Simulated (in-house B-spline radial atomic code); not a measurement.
Spin-orbit splittings of orbital energies (j = l + 1/2 less j = l - 1/2) and ratios of mean radii (lower j over upper j) along the 39-electron series, configuration [Kr] 4d3. Computed with a B-spline radial code for spherical atoms: Dirac-Hartree-Fock, average of the configuration, finite nuclei.

```
  ion   Z  splitting of 2p (eV)  radius ratio of 2p  splitting of 4d (eV)  radius ratio of 4d  splitting of 3p (eV)  radius ratio of 3p
Ta34+  73               1272.88             0.89292                17.478             0.98581                284.33             0.93359
 W35+  74               1355.57             0.88966                18.856             0.98542                304.23             0.93164
Re36+  75               1442.66             0.88634                20.312             0.98503                325.25             0.92964
Os37+  76               1534.37             0.88294                21.851             0.98463                347.47              0.9276
Ir38+  77                1630.9             0.87948                23.475             0.98422                370.92             0.92552
Pt39+  78               1732.48             0.87596                25.187             0.98381                395.68             0.92339
Au40+  79               1839.32             0.87236                 26.99             0.98339                421.79             0.92121
Hg41+  80               1951.68             0.86869                28.887             0.98296                449.33             0.91899
Tl42+  81               2069.81             0.86495                30.883             0.98252                478.37             0.91672
Pb43+  82               2193.97             0.86113                 32.98             0.98208                508.97              0.9144
Bi44+  83               2324.43             0.85723                35.182             0.98163                541.21             0.91203
Po45+  84               2461.49             0.85326                37.492             0.98118                575.16             0.90961
At46+  85               2605.47             0.84921                39.915             0.98071                610.92             0.90714
```

(1) With what power of Z does the column «splitting of 2p (eV)» change over this range?

Results:

(1) A fit of the logarithm of its size against log Z from Z = 73 to 85 has slope 4.71. An unscreened hydrogenic electron would give 4 at low Z; screening and relativity both raise the apparent power.

Time and hardware: 13 timed runs behind this took 0.45 to 0.78 s of wall time each (median 0.61 s), on one thread (processor not recorded).
